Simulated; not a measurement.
Species: neutral iridium. Configuration: [Xe] 4f14 5d(up 5, down 4) (not the ground configuration). Method: scalar-relativistic Kohn-Sham, PBE, spin-polarised, spherical densities, point nucleus; computed with a radial shooting solver on a logarithmic mesh with Libxc functionals.

Radial electron density D(r) = 4 pi r^2 rho(r):

r (bohr)  D(r) (e/bohr)   spin D(r)
0.001577          17.97  -0.0000405
0.001836          22.19  -0.0000497
0.00212           26.93  -0.0000600
0.002448          32.47  -0.0000719
0.00285           39.21  -0.0000862
0.003292          46.44   -0.000101
0.003801          54.42   -0.000118
0.004425          63.50   -0.000136
0.005111          72.45   -0.000154
0.005902          81.35   -0.000172
0.006871          90.14   -0.000190
0.007936          97.27   -0.000206
0.009238          102.8   -0.000222
0.01067           105.7   -0.000238
0.01232           106.1   -0.000256
0.01434           103.8   -0.000278
0.01657           100.1   -0.000299
0.01913           96.22   -0.000303
0.02227           94.09   -0.000239
0.02572           95.88  -0.0000113
0.02971           102.5    0.000571
0.03458           114.3     0.00192
0.03994           127.5     0.00440
0.0465            139.1     0.00895
0.0537            143.4      0.0157
0.06201           139.2      0.0252
0.07219           127.6      0.0375
0.08338           115.9      0.0494
0.09629           110.9      0.0582
0.1121            116.1      0.0593
0.1295            126.6      0.0491
0.1507            132.4      0.0275
0.1741            124.1     0.00497
0.201             103.5    -0.00581
0.234             80.62     0.00928
0.2703            70.56      0.0494
0.3121            74.21      0.0966
0.3634            82.68       0.121
0.4196            82.80      0.0986
0.4846            71.22      0.0420
0.5642            52.31    -0.00737
0.6516            36.37     0.00971
0.7585            26.06       0.125
0.876             21.31       0.306
1.012             18.41       0.498
1.178             15.19       0.640
1.36              11.72       0.677
1.571             8.412       0.623
1.829             5.608       0.501
2.112             3.692       0.366
2.439             2.364       0.242
2.839             1.417       0.140
3.279            0.8251      0.0736
3.818            0.4326      0.0322
4.409            0.2158      0.0122
5.092           0.09802     0.00333
5.928           0.03772    0.000182
6.846           0.01327   -0.000384

D(r) has 4 maxima, at r = 0.0117, 0.0537, 0.150, 0.390 bohr, and minima at 0.0226, 0.0963, 0.277 bohr, inside which lie 1.90, 11.01, 29.94 electrons.

Time and hardware: the run behind this took 0.32 s on one thread (processor not recorded).
